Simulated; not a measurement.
`C[SiH](C)[AlH2]` + `NC#C[SiH3]` → `[AlH2][NH]C#C[SiH3]` + `C[SiH2]C`  (cleavage of the Al–Si bond)

Calculated with an electronic-structure code (gas phase, PBE0-D4/def2-TZVP geometries, no zero-point term in ΔE). CCSD(T)/CBS is the MP2 limit (def2-TZVPP, def2-QZVPP) plus CCSD(T) − MP2 in def2-TZVPP, frozen cores. Functionals use def2-TZVPP. B3LYP here is the variant with VWN-RPA as its local correlation; programs differ in this. HSE06 is defined as in plane-wave codes. One conformer a species, not always the lowest.

`C[SiH](C)[AlH2]`:

Z-matrix (Å, degrees):
```
C
Si 1 1.884
H 1 1.092 2 111.2
H 1 1.093 2 111.1 3 120.0
H 1 1.093 2 110.7 3 -120.1
C 2 1.884 1 110.0 3 177.6
Al 2 2.463 1 112.9 3 -55.4
H 2 1.501 1 107.4 3 61.0
H 6 1.093 2 111.1 1 62.4
H 6 1.093 2 110.7 1 -57.5
H 6 1.092 2 111.2 1 -177.6
H 7 1.594 2 121.4 1 -153.6
H 7 1.594 2 121.4 1 27.9
```

`NC#C[SiH3]`:

```xyz
9

N     0.391   -2.151    1.078
C     0.173   -0.974    0.489
C    -0.077    0.087   -0.044
Si   -0.443    1.665   -0.839
H     0.813   -2.865    0.505
H     0.762   -2.118    2.016
H     0.132    1.680   -2.209
H     0.156    2.776   -0.054
H    -1.907    1.900   -0.942
```

`[AlH2][NH]C#C[SiH3]`:

```xyz
11

Al    0.117    0.388   -2.886
N     1.005   -0.129   -1.404
C     0.518   -0.150   -0.163
C     0.038   -0.154    0.952
Si   -0.662   -0.165    2.614
H     0.969    0.298   -4.211
H    -1.374    0.863   -2.724
H     1.966   -0.441   -1.464
H    -1.826   -1.087    2.694
H     0.369   -0.618    3.585
H    -1.119    1.194    3.006
```

`C[SiH2]C`:

Z-matrix (Å, degrees):
```
C
Si 1 1.872
H 1 1.093 2 110.9
H 1 1.092 2 111.0 3 120.0
H 1 1.093 2 110.9 3 -120.0
C 2 1.872 1 111.5 3 60.0
H 2 1.491 1 109.5 3 -178.7
H 2 1.491 1 109.5 3 -61.3
H 6 1.092 2 111.0 1 -180.0
H 6 1.093 2 110.9 1 -60.0
H 6 1.093 2 110.9 1 60.0
```

```json
{"level": "LDA (SPW92)", "ΔE (kcal/mol)": "-25.3", "difference from CCSD(T)/CBS": "3.6"}
{"level": "PBE-D4", "ΔE (kcal/mol)": "-24.3", "difference from CCSD(T)/CBS": "4.6"}
{"level": "revPBE-D4", "ΔE (kcal/mol)": "-24.8", "difference from CCSD(T)/CBS": "4.1"}
{"level": "BLYP-D4", "ΔE (kcal/mol)": "-28.8", "difference from CCSD(T)/CBS": "0.1"}
{"level": "r2SCAN-D4", "ΔE (kcal/mol)": "-28.3", "difference from CCSD(T)/CBS": "0.6"}
{"level": "B97M-V", "ΔE (kcal/mol)": "-29.0", "difference from CCSD(T)/CBS": "-0.1"}
{"level": "PBE0-D4", "ΔE (kcal/mol)": "-25.1", "difference from CCSD(T)/CBS": "3.8"}
{"level": "B3LYP-D4", "ΔE (kcal/mol)": "-28.9", "difference from CCSD(T)/CBS": "0.0"}
{"level": "r2SCANh-D4", "ΔE (kcal/mol)": "-28.2", "difference from CCSD(T)/CBS": "0.7"}
{"level": "r2SCAN0-D4", "ΔE (kcal/mol)": "-28.2", "difference from CCSD(T)/CBS": "0.7"}
{"level": "HSE06-D4", "ΔE (kcal/mol)": "-25.1", "difference from CCSD(T)/CBS": "3.8"}
{"level": "BHLYP-D4", "ΔE (kcal/mol)": "-29.9", "difference from CCSD(T)/CBS": "-1.0"}
{"level": "CAM-B3LYP-D4", "ΔE (kcal/mol)": "-29.9", "difference from CCSD(T)/CBS": "-1.0"}
{"level": "ωB97X-V", "ΔE (kcal/mol)": "-27.9", "difference from CCSD(T)/CBS": "1.0"}
{"level": "B2PLYP", "ΔE (kcal/mol)": "-30.2", "difference from CCSD(T)/CBS": "-1.3"}
{"level": "PBE-QIDH", "ΔE (kcal/mol)": "-27.9", "difference from CCSD(T)/CBS": "1.0"}
{"level": "PBE", "ΔE (kcal/mol)": "-24.4", "difference from CCSD(T)/CBS": "4.5"}
{"level": "revPBE", "ΔE (kcal/mol)": "-24.0", "difference from CCSD(T)/CBS": "4.9"}
{"level": "BLYP", "ΔE (kcal/mol)": "-28.7", "difference from CCSD(T)/CBS": "0.2"}
{"level": "r2SCAN", "ΔE (kcal/mol)": "-28.3", "difference from CCSD(T)/CBS": "0.6"}
{"level": "PBE0", "ΔE (kcal/mol)": "-25.2", "difference from CCSD(T)/CBS": "3.7"}
{"level": "B3LYP", "ΔE (kcal/mol)": "-29.0", "difference from CCSD(T)/CBS": "-0.1"}
{"level": "r2SCANh", "ΔE (kcal/mol)": "-28.3", "difference from CCSD(T)/CBS": "0.6"}
{"level": "r2SCAN0", "ΔE (kcal/mol)": "-28.3", "difference from CCSD(T)/CBS": "0.6"}
{"level": "HSE06", "ΔE (kcal/mol)": "-25.2", "difference from CCSD(T)/CBS": "3.7"}
{"level": "CAM-B3LYP", "ΔE (kcal/mol)": "-30.1", "difference from CCSD(T)/CBS": "-1.2"}
{"level": "LC-ωPBE", "ΔE (kcal/mol)": "-26.7", "difference from CCSD(T)/CBS": "2.2"}
{"level": "RPA@PBE/def2-TZVPP", "ΔE (kcal/mol)": "-28.7", "difference from CCSD(T)/CBS": "0.2"}
{"level": "HF/def2-SVP", "ΔE (kcal/mol)": "-30.7", "difference from CCSD(T)/CBS": "-1.8"}
{"level": "MP2/def2-SVP", "ΔE (kcal/mol)": "-31.5", "difference from CCSD(T)/CBS": "-2.6"}
{"level": "CCSD/def2-SVP", "ΔE (kcal/mol)": "-29.6", "difference from CCSD(T)/CBS": "-0.7"}
{"level": "CCSD(T)/def2-SVP", "ΔE (kcal/mol)": "-29.5", "difference from CCSD(T)/CBS": "-0.6"}
{"level": "HF/def2-TZVPP", "ΔE (kcal/mol)": "-31.2", "difference from CCSD(T)/CBS": "-2.3"}
{"level": "MP2/def2-TZVPP", "ΔE (kcal/mol)": "-31.4", "difference from CCSD(T)/CBS": "-2.5"}
{"level": "SCS-MP2/def2-TZVPP", "ΔE (kcal/mol)": "-31.4", "difference from CCSD(T)/CBS": "-2.5"}
{"level": "CCSD/def2-TZVPP", "ΔE (kcal/mol)": "-29.2", "difference from CCSD(T)/CBS": "-0.3"}
{"level": "CCSD(T)/def2-TZVPP", "ΔE (kcal/mol)": "-29.0", "difference from CCSD(T)/CBS": "-0.1"}
{"level": "SCS-MP2/def2-QZVPP", "ΔE (kcal/mol)": "-31.4", "difference from CCSD(T)/CBS": "-2.5"}
{"level": "HF/CBS(def2)", "ΔE (kcal/mol)": "-31.7", "difference from CCSD(T)/CBS": "-2.8"}
{"level": "CCSD/CBS(def2)", "ΔE (kcal/mol)": "-29.1", "difference from CCSD(T)/CBS": "-0.2"}
{"level": "CCSD(T)/CBS", "ΔE (kcal/mol)": "-28.9", "difference from CCSD(T)/CBS": "0"}
```

Largest T1 diagnostic among the species: 0.014.

From BLYP to BHLYP (50 % exact exchange), in def2-TZVPP and without D4, ΔE moves by −1.6 kcal/mol. Leaving LDA and LC-ωPBE aside and taking each functional with its dispersion term where it has one, the values spread over 5.8 kcal/mol, from B2PLYP to PBE-D4. LDA lies −0.9 kcal/mol from PBE without D4.

CCSD(T)/CBS has its own doubt, a few kJ/mol and more with outer-core shells, so smaller differences from it don't rank the levels.

Wall-clock times of runs on species here (9 to 13 atoms): revPBE-D4/def2-TZVPP single point (4 runs), 1.8 to 2.6 s each; LC-wPBE/def2-TZVPP single point (3 runs), 2.8 to 3.7 s each; CCSD(T)/def2-SVP single point (4 runs), 1.9 to 4.2 s each; r2SCANh-D4/def2-TZVPP single point (4 runs), 3.4 to 5.5 s each; B97M-V/def2-TZVPP single point (4 runs), 7 to 9.5 s each; PBE0-D4/def2-TZVP vibrational analysis (4 runs), 87 s to 3.6 min each. They ran on 2 to 4 threads of Arm Neoverse V1 (where recorded). Some hosts were shared, and the program was a development build.
